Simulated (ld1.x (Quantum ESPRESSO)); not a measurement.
PBE ultrasoft dataset for Cm, scalar-relativistic all-electron reference.

- Element: Cm
- Generator: ld1.x (Quantum ESPRESSO) 7.5
- Type: ultrasoft
- Functional: PBE
- Relativity: scalar-relativistic
- Frozen core: [Xe] 4f14 5d10
- Valence charge: 18
- Reference configuration: 5f7 6s2 6p6 6d1 7s2 7p0
- Partial waves: 6s (bound): rcut 2.00, rcutus 2.70 bohr; 7s (bound): rcut 2.00, rcutus 2.70 bohr; 6p (bound): rcut 2.35, rcutus 2.75 bohr; 7p (bound, empty): rcut 2.35, rcutus 2.75 bohr; 6d (bound): rcut 2.70, rcutus 3.45 bohr; 6d channel at 1.5 Ry: rcut 2.70, rcutus 3.45 bohr; 5f (bound): rcut 0.95, rcutus 1.20 bohr; 5f channel at 2.25 Ry: rcut 0.95, rcutus 1.20 bohr
- Local potential: all-electron potential smoothed inside 2.15 bohr (lloc = -1)
- Core correction: a·sin(br)/r model core inside 0.60 bohr
- Augmentation charge: PSQ, radius 0.80 bohr

Poles of the logarithmic derivatives, all-electron (AE) and pseudo (PS). s: poles at -4.1, 0.6 (AE) and -4.1, 0.6 (PS) Ry. p: poles at -1.9, 1.8 (AE) and -1.9, 1.7 (PS) Ry. d: poles at 0.2, 3.6 (AE) and 0.2, 3.3 (PS) Ry. f: poles at -0.5, 2.3 (AE) and -0.5, 2.3 (PS) Ry. Test radius 3.73 bohr.

* Configuration tests: test run stopped at test 1 of 7 (negative rho)
* Lowest eigenvalue of the overlap operator: -0.11 (p channel); it is negative, so in a basis up to 400 Ry S is not positive definite and the file is unfit for use
* Density cutoff estimated by the generator: 839 Ry

The ghost test of this file was not conclusive. Its overlap operator is not positive definite in a basis up to 400 Ry (lowest eigenvalue p -0.11), so the file is unfit for use: the generalised eigenproblem breaks down once the basis is large enough, and its test numbers describe a broken file.

Run time: the calculation behind this took 1.4 s of wall time on one thread (processor not recorded).
